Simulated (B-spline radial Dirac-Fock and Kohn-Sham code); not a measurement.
Kohn-Sham estimates against Dirac-Fock for the levels of Cf

System: atomic californium in the configuration [Rn] 5f11 7s1 (not the ground configuration).

The density-functional columns are spherical, spin-unpolarised Dirac-Kohn-Sham results without Breit or QED terms: −ε is minus the orbital energy of the initial state and ΔSCF the difference of two total energies. The reference in the last column comes from ΔSCF Dirac-Fock with Breit, self-energy and vacuum polarisation, finite nucleus, configuration average. All numbers are from a radial B-spline solver, in eV; a selection of levels is shown. For the 1s level of heavy atoms much of the gap between ΔSCF and the reference is the Breit and QED part, -921.6 eV here; for other levels the error of the functional can be larger.

| level | LDA −ε | LDA ΔSCF | Dirac-Fock |
| --- | --- | --- | --- |
| K (1s) | 135006.0 | 135859.7 | 134933.1 |
| L1 (2s) | 25837.7 | 26000.1 | 26017.0 |
| L2 (2p1/2) | 25012.4 | 25229.4 | 25105.4 |
| L3 (2p3/2) | 19752.1 | 19911.4 | 19903.1 |
| M1 (3s) | 6647.7 | 6693.4 | 6765.5 |
| M2 (3p1/2) | 6261.5 | 6312.1 | 6351.5 |
| M3 (3p3/2) | 5029.6 | 5070.8 | 5123.2 |
| M4 (3d3/2) | 4415.2 | 4466.4 | 4483.2 |
| M5 (3d5/2) | 4174.7 | 4222.8 | 4246.4 |
| N1 (4s) | 1749.5 | 1767.2 | 1818.0 |
| N2 (4p1/2) | 1570.3 | 1588.2 | 1627.1 |
| N3 (4p3/2) | 1238.7 | 1254.2 | 1294.0 |
| N4 (4d3/2) | 953.4 | 969.2 | 993.1 |
| N5 (4d5/2) | 893.9 | 909.0 | 933.3 |
| O1 (5s) | 395.1 | 402.4 | 418.9 |
| O2 (5p1/2) | 321.7 | 328.8 | 339.7 |
| O3 (5p3/2) | 236.9 | 243.3 | 256.8 |
| O4 (5d3/2) | 129.2 | 135.1 | 139.1 |
| O5 (5d5/2) | 116.6 | 122.4 | 126.6 |
| O6,7 (5f) | 0.56 | 5.23 | 1.04 |
| P2 (6p1/2) | 31.27 | 35.80 | 33.96 |
| P3 (6p3/2) | 18.80 | 23.00 | 21.23 |
| Q1 (7s) | 3.45 | 5.73 | 4.44 |

Values without a named source are computed, but for edge energies of neutral atoms, which are taken from tables.
